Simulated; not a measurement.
`OB[SiH]1C[SiH2]1` + H₂S → `S[SiH]1C[SiH2]1` + `BO`  (cleavage of the Si–B bond)

Program: an electronic-structure code. Geometries: PBE0-D4/def2-TZVP. ΔE: electronic, gas phase. CBS: MP2 limit from def2 TZ/QZ plus the TZ coupled-cluster correction, frozen cores. This one scheme is used for every species. Functionals use def2-TZVPP. B3LYP here is the variant with VWN-RPA as its local correlation; programs differ in this. Each species was taken in one conformer, which may not be the lowest.

(1) Is it downhill or uphill in electronic energy at CCSD(T)/CBS, and by how much? (Best estimate.)

(2) What do these levels give: r2SCAN-D4, PBE0-D4, PBE0, B3LYP, MP2/def2-TZVPP, SCS-MP2/def2-TZVPP? (Best estimate.)

Largest T1 diagnostic among the species: 0.015.

Answers

(1) The program gave: Downhill: ΔE = -63.6 kJ/mol.

(2) Computed: r2SCAN-D4 -59.5, PBE0-D4 -59.0, PBE0 -58.7, B3LYP -60.9, MP2/def2-TZVPP -69.4, SCS-MP2/def2-TZVPP -68.9 kJ/mol.

From PBE to PBE0 (25 % exact exchange), in def2-TZVPP and without D4, ΔE moves by −5.5 kJ/mol. In def2-TZVPP, CCSD(T) changes the Hartree–Fock value by +14.6 kJ/mol (the triples alone add +1.3 kJ/mol) and MP2 changes it by +5.2 kJ/mol.

Wall-clock times of runs on species here (3 to 12 atoms): PBE0-D4/def2-TZVPP single point (4 runs), 0.25 to 4.5 s each; CCSD(T)/def2-TZVPP single point (4 runs), 0.3 s to 4.6 min each. They ran on 2 to 4 threads of AMD EPYC 7B13 or Intel Xeon 6975P-C (where recorded). Some hosts were shared, and the program was a development build.
